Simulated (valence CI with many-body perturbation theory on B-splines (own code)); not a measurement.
E1 line list for Ac74+

Method: configuration interaction combined with many-body perturbation theory (CI+MBPT): five valence electrons over a frozen Dirac-Fock core [Ne], a basis of 11 s, 11 p, 10 d, 8 f, 5 g, 2 h functions for each j, with the one-electron correlation potential Σ1, the two-electron term Σ2, the three-electron term Σ3, Breit, model QED; selected CI, second order for the rest, scaled by the run's own slope (own B-spline code, finite nucleus).

No measured spectrum was set against this ion. As an estimate, large intervals hold to a few tenths of a per cent, small ones and those within an open d or f shell to about a per cent. Among the levels kept, up to 3300 cm⁻¹ of a level comes from second order outside the variational space, and about a tenth of that is noise between levels of different J, which matters for small intervals.

Lines 201 to 250 of 586 in falling wavelength, among levels below 2664.0 eV, chosen from the strongest by gf and those to the six lowest levels. Wavelengths and rates use the calculated energies. Electric multipoles are in the length gauge, E1 and E2 with the static RPA response of the core. Weak lines are less certain than strong ones. Lines between different terms over intervals too small for the method are left out, as are lines whose strength nearly cancels. The highest levels of a list are the least certain.

Levels are named by their leading jj configuration (3d3/2^4 stands for four electrons in 3d with j = 3/2), which in mixed levels can hold well under half, so a name can repeat and another be missing. Letters in brackets count levels of one name in rising energy.

```csv
λ vac (nm),Upper,Lower,A (s⁻¹),S (a.u.)
2.349,(3s 3p1/2^2 3p3/2 3d5/2) J=7/2 [b],(3s 3p1/2^2 3p3/2^2) J=5/2,3.86e+11,1.98e-02
2.341,(3s^2 3p3/2 3d3/2 3d5/2) J=3/2 [b],(3s^2 3p3/2^2 3d3/2) J=5/2,1.65e+11,4.17e-03
2.334,(3s^2 3p3/2 3d3/2 3d5/2) J=5/2 [d],(3s^2 3p3/2^2 3d3/2) J=3/2 [a],1.45e+11,5.46e-03
2.333,(3s 3p1/2^2 3d3/2 3d5/2) J=5/2 [b],(3s 3p1/2^2 3p3/2 3d3/2) J=5/2 [a],2.11e+11,7.93e-03
2.315,(3s 3p1/2 3p3/2^2 3d5/2) J=3/2 [d],(3s 3p1/2 3p3/2^3) J=5/2,1.95e+11,4.78e-03
2.293,(3s^2 3p1/2 3p3/2 3d5/2) J=1/2,(3s^2 3p1/2 3p3/2^2) J=3/2,1.18e+11,1.41e-03
2.133,(3s^2 3p1/2 3p3/2^2) J=5/2,(3s^2 3p1/2^2 3d3/2) J=3/2,2.28e+09,6.56e-05
1.404,(3s 3p1/2^2 3p3/2 3d3/2) J=5/2 [a],(3s^2 3p1/2^2 3d5/2) J=5/2,4.77e+08,3.90e-06
1.381,(3s 3p1/2^2 3p3/2 3d3/2) J=7/2,(3s^2 3p1/2^2 3d5/2) J=5/2,4.58e+10,4.77e-04
1.349,(3s 3p1/2^2 3p3/2 3d3/2) J=3/2 [b],(3s^2 3p1/2^2 3d5/2) J=5/2,7.37e+09,3.58e-05
1.336,(3s 3p1/2^2 3p3/2 3d3/2) J=5/2 [b],(3s^2 3p1/2^2 3d5/2) J=5/2,1.08e+10,7.65e-05
1.291,(3s^2 3p1/2 3d3/2^2) J=5/2,(3s^2 3p1/2^2 3d5/2) J=5/2,2.39e+09,1.52e-05
1.216,(3s^2 3p1/2 3d3/2^2) J=3/2,(3s^2 3p1/2^2 3d5/2) J=5/2,1.27e+10,4.50e-05
1.193,(3s 3p1/2 3p3/2^2 3d5/2) J=7/2 [a],(3s^2 3p1/2 3p3/2 3d5/2) J=5/2 [b],8.74e+11,5.85e-03
1.169,(3s 3p1/2 3p3/2^2 3d5/2) J=7/2 [a],(3s^2 3p1/2 3p3/2 3d5/2) J=5/2 [a],3.53e+11,2.23e-03
1.167,(3s 3p1/2 3p3/2^2 3d5/2) J=9/2 [b],(3s^2 3p1/2 3p3/2 3d5/2) J=7/2 [b],1.11e+12,8.69e-03
1.162,(3s 3p1/2 3p3/2^2 3d3/2) J=5/2 [b],(3s^2 3p1/2 3p3/2 3d3/2) J=3/2 [b],1.20e+12,5.56e-03
1.157,(3s 3p1/2 3p3/2^3) J=3/2 [a],(3s^2 3p1/2 3p3/2^2) J=1/2,1.37e+11,4.18e-04
1.152,(3s 3p1/2 3p3/2^2 3d5/2) J=1/2 [b],(3s^2 3p1/2 3p3/2 3d5/2) J=3/2 [b],1.75e+12,2.63e-03
1.151,(3s 3p1/2 3p3/2^2 3d5/2) J=9/2 [a],(3s^2 3p1/2 3p3/2 3d5/2) J=7/2 [a],2.42e+12,1.82e-02
1.150,(3s 3p1/2 3p3/2^2 3d3/2) J=1/2 [a],(3s^2 3p1/2 3p3/2 3d3/2) J=1/2 [a],2.71e+12,4.08e-03
1.148,(3s 3p1/2 3p3/2^2 3d3/2) J=5/2 [a],(3s^2 3p1/2 3p3/2 3d3/2) J=3/2 [a],1.17e+12,5.23e-03
1.145,(3s 3p1/2 3p3/2^2 3d5/2) J=7/2 [a],(3s^2 3p1/2 3p3/2 3d5/2) J=7/2 [a],1.79e+12,1.06e-02
1.144,(3p1/2^2 3p3/2^2 3d3/2) J=7/2,(3s^2 3p1/2 3d3/2^2) J=5/2,9.18e+11,5.43e-03
1.144,(3s 3p1/2 3p3/2^2 3d3/2) J=3/2 [c],(3s^2 3p1/2 3p3/2 3d3/2) J=1/2 [b],1.33e+12,3.93e-03
1.144,(3s 3p1/2 3p3/2 3d3/2^2) J=3/2 [a],(3s 3p1/2^2 3p3/2 3d3/2) J=3/2 [b],7.77e+11,2.30e-03
1.143,(3s 3p1/2 3p3/2^2 3d3/2) J=7/2 [b],(3s^2 3p1/2 3p3/2 3d3/2) J=5/2 [b],9.93e+11,5.85e-03
1.142,(3s 3p1/2 3p3/2^2 3d3/2) J=5/2 [c],(3s^2 3p1/2 3p3/2 3d3/2) J=3/2 [b],5.72e+11,2.52e-03
1.141,(3s 3p1/2 3p3/2^2 3d3/2) J=5/2 [a],(3s^2 3p1/2 3p3/2 3d3/2) J=5/2 [a],7.86e+11,3.46e-03
1.138,(3s 3p1/2 3p3/2^2 3d3/2) J=3/2 [a],(3s 3p1/2^2 3p3/2^2) J=3/2,1.40e+12,4.08e-03
1.136,(3s 3p1/2 3p3/2^3) J=3/2 [a],(3s^2 3p1/2 3p3/2^2) J=5/2,1.62e+11,4.70e-04
1.135,(3s 3p1/2^2 3p3/2 3d3/2) J=5/2 [a],(3s^2 3p1/2^2 3d3/2) J=3/2,2.80e+10,1.21e-04
1.135,(3s 3p1/2 3p3/2^2 3d5/2) J=11/2,(3s^2 3p1/2 3p3/2 3d5/2) J=9/2,1.98e+12,1.72e-02
1.134,(3s 3p1/2 3p3/2^2 3d5/2) J=1/2 [a],(3s^2 3p1/2 3p3/2 3d5/2) J=3/2 [a],2.62e+12,3.77e-03
1.133,(3s 3p1/2 3p3/2^2 3d5/2) J=7/2 [b],(3s^2 3p1/2 3p3/2 3d5/2) J=5/2 [b],8.07e+11,4.63e-03
1.133,(3s 3p1/2 3p3/2^2 3d5/2) J=9/2 [b],(3s^2 3p1/2 3p3/2 3d5/2) J=9/2,1.38e+12,9.95e-03
1.133,(3s 3p1/2^2 3p3/2 3d3/2) J=3/2 [a],(3s^2 3p1/2^2 3d3/2) J=3/2,2.71e+11,7.77e-04
1.131,(3s 3p1/2^2 3p3/2 3d5/2) J=5/2 [a],(3s^2 3p1/2^2 3d5/2) J=5/2,1.01e+12,4.32e-03
1.131,(3s 3p1/2^2 3p3/2^2) J=5/2,(3s^2 3p1/2^2 3p3/2) J=3/2,1.58e+12,6.78e-03
1.129,(3s 3p1/2^2 3p3/2 3d3/2) J=1/2 [a],(3s^2 3p1/2^2 3d3/2) J=3/2,3.10e+10,4.41e-05
1.126,(3s 3p1/2 3p3/2^2 3d3/2) J=7/2 [a],(3s^2 3p1/2 3p3/2 3d3/2) J=5/2 [a],3.25e+12,1.83e-02
1.126,(3s 3p1/2 3p3/2 3d3/2^2) J=5/2 [a],(3s 3p1/2^2 3p3/2 3d3/2) J=3/2 [b],7.30e+11,3.08e-03
1.125,(3s 3p1/2 3p3/2^2 3d5/2) J=9/2 [c],(3s^2 3p1/2 3p3/2 3d5/2) J=7/2 [b],2.45e+12,1.72e-02
1.123,(3s 3p1/2 3p3/2^2 3d3/2) J=5/2 [a],(3s 3p1/2^2 3p3/2^2) J=3/2,7.86e+11,3.30e-03
1.123,(3s 3p1/2 3p3/2^2 3d3/2) J=9/2,(3s^2 3p1/2 3p3/2 3d3/2) J=7/2,3.54e+12,2.48e-02
1.122,(3s 3p1/2^2 3p3/2 3d5/2) J=7/2 [a],(3s^2 3p1/2^2 3d5/2) J=5/2,1.86e+11,1.04e-03
1.122,(3s 3p1/2 3p3/2^2 3d5/2) J=3/2 [b],(3s^2 3p1/2 3p3/2 3d5/2) J=5/2 [b],1.47e+12,4.11e-03
1.122,(3s 3p1/2 3p3/2^2 3d3/2) J=7/2 [c],(3s^2 3p1/2 3p3/2 3d3/2) J=5/2 [b],3.58e+12,2.00e-02
1.121,(3s 3p1/2 3p3/2^2 3d5/2) J=5/2 [d],(3s^2 3p1/2 3p3/2 3d5/2) J=3/2 [b],1.01e+12,4.23e-03
1.121,(3s 3p1/2 3p3/2^3) J=3/2 [a],(3s^2 3p1/2 3p3/2^2) J=3/2,4.92e+12,1.37e-02
```

The run behind this took 2.6 min on one thread of Intel Xeon Platinum 8488C (Sapphire Rapids). The host was shared with other jobs, which can slow a run.
